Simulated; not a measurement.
Effect of the nuclear size on neutral darmstadtium, [Rn] 5f14 6d9 7s1. All-electron calculation, Dirac Kohn-Sham, relativistic LDA (MacDonald-Vosko exchange, VWN5 correlation), spin-unpolarised, spherical densities, finite nucleus; open shells fill j = l - 1/2 first; Fermi nuclear charge, rms radius 6.05 fm. Program: a radial shooting solver on a logarithmic mesh with Libxc functionals. The rms radius is varied about that value; shifts are against it.

[
 {"rms radius (fm)": "4.987", "total energy shift (eV)": "-712", "density at nucleus (e/bohr^3)": "3.382e+07", "1s1/2 shift (meV)": "-254000", "2s1/2 shift (meV)": "-52800", "6s1/2 shift (meV)": "-255", "6p1/2 shift (meV)": "-32.8", "7s1/2 shift (meV)": "-26.1", "6d5/2 shift (meV)": "4.87", "7p1/2 (empty) shift (meV)": "-0.734"},
 {"rms radius (fm)": "5.7496", "total energy shift (eV)": "-204", "density at nucleus (e/bohr^3)": "2.984e+07", "1s1/2 shift (meV)": "-72900", "2s1/2 shift (meV)": "-15100", "6s1/2 shift (meV)": "-73.0", "6p1/2 shift (meV)": "-9.44", "7s1/2 shift (meV)": "-7.45", "6d5/2 shift (meV)": "1.40", "7p1/2 (empty) shift (meV)": "-0.212"},
 {"rms radius (fm)": "6.0522", "total energy shift (eV)": "0", "density at nucleus (e/bohr^3)": "2.852e+07", "1s1/2 shift (meV)": "0.000", "2s1/2 shift (meV)": "0.000", "6s1/2 shift (meV)": "0.000", "6p1/2 shift (meV)": "0.000", "7s1/2 shift (meV)": "0.000", "6d5/2 shift (meV)": "0.000", "7p1/2 (empty) shift (meV)": "0.000"},
 {"rms radius (fm)": "6.4759", "total energy shift (eV)": "288", "density at nucleus (e/bohr^3)": "2.686e+07", "1s1/2 shift (meV)": "103000", "2s1/2 shift (meV)": "21300", "6s1/2 shift (meV)": "103", "6p1/2 shift (meV)": "13.4", "7s1/2 shift (meV)": "10.5", "6d5/2 shift (meV)": "-1.97", "7p1/2 (empty) shift (meV)": "0.301"},
 {"rms radius (fm)": "7.2082", "total energy shift (eV)": "790", "density at nucleus (e/bohr^3)": "2.443e+07", "1s1/2 shift (meV)": "283000", "2s1/2 shift (meV)": "58500", "6s1/2 shift (meV)": "282", "6p1/2 shift (meV)": "36.9", "7s1/2 shift (meV)": "28.8", "6d5/2 shift (meV)": "-5.41", "7p1/2 (empty) shift (meV)": "0.834"}
]

Slopes of the eigenvalues against <r^2> in GHz/fm^2, as finite differences over the two radii next to the reference (eigenvalue slopes, not the field-shift constants of lines): 1s1/2 4790000, 2s1/2 993000, 6s1/2 4790, 6p1/2 621, 7s1/2 489, 6d5/2 -91.7, 7p1/2 (empty) 14.0.

Cost: 5 timed runs behind this took 0.18 to 0.19 s of wall time each (median 0.18 s), on one thread (processor not recorded).
